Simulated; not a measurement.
Reactions of H5NO2Si (`N[SiH](O)O`).

Calculated with an electronic-structure code (gas phase, PBE0-D4/def2-TZVP geometries, no zero-point term in ΔE). CCSD(T)/CBS adds triple-zeta CCSD(T) − MP2 to the extrapolated MP2 energy (def2 sets, frozen cores). Small cases extrapolate CCSD(T) itself. Functionals use def2-TZVPP. B3LYP here is the variant with VWN-RPA as its local correlation; programs differ in this. Open shells (•) are unrestricted, without spin–orbit coupling. def2 core potentials past Kr. For Ge, Sb outer-core shells are correlated without core-valence functions, which leaves a few kJ/mol of doubt a bond. Scalar relativity is left out up to krypton. One conformer a species, not always the lowest.

```tsv
reaction	B3LYP-D4 (kJ/mol)	PBE0-D4 (kJ/mol)	B2PLYP (kJ/mol)
`N[SiH](O)O` + `C=CCOC=C` → `C=C[Si](N)(O)O` + `C=CCO`	-47	-48	-46
`N[SiH](O)O` + `CO[SiH2]N[SiH2]O` → `O[SiH2]N[SiH](O)O` + `CO[SiH2]N`	-8	-8	-10
`N[SiH](O)O` + `[CH3]`• → `N[SiH]([O])O`• + CH₄	44	48	54
`N[SiH](O)O` + `[NH2][GeH2][SiH2]Cl` → `N[Si](N)(O)O` + `Cl[SiH2][GeH3]`	-83	-83	-80
`N[SiH](O)O` + `C=C[SiH2]B(O)Cl` → `C=C[SiH2][SiH](O)O` + `NB(O)Cl`	-53	-56	-49
`N[SiH](O)O` + `CCSC` → `CS[SiH](O)O` + `CCN`	35	30	38
`N[SiH](O)O` + `N=C(O)O` → `N=C(O)[SiH](N)O` + `OO`	414	421	429
`N[SiH](O)O` + `N[SiH](N)F` → `N[Si@H](O)N[Si@@H](N)F` + H₂O	28	24	37
`N[SiH](O)O` + `C[BH][Zn][OH]` → `N[Si](O)(O)O` + `C[BH][ZnH]`	-58	-60	-53
`N[SiH](O)O` + `N[SiH2][SbH][OH]` → `N[SiH2][Si](N)(O)O` + `[OH][SbH2]`	37	35	41
```

Task: Give the CCSD(T)/CBS values in the same order. (Best estimate.)

Result: the program gave: -53, -7, 63, -82, -45, 39, 427, 28, -53, 43 kJ/mol.

Largest T1 diagnostic: 0.016, for `C[BH][Zn][OH]`.

Extrapolated directly: `N[SiH](O)O` + `[CH3]`• → `N[SiH]([O])O`• + CH₄.

Wall-clock times of runs on species here (3 to 15 atoms): PBE0-D4/def2-TZVPP single point (31 runs), 0.2 to 12 s each on 2 to 4 threads, plus one NVIDIA H100 GPU for 6 of the runs; PBE0-D4/def2-TZVP vibrational analysis (19 runs), 0.8 s to 2.7 min each on 2 to 4 threads, plus one NVIDIA H100 GPU for one of the runs. They ran on various AMD EPYC, Arm Neoverse and Intel Xeon processors (where recorded). Some hosts and some GPUs were shared, and the program was a development build.
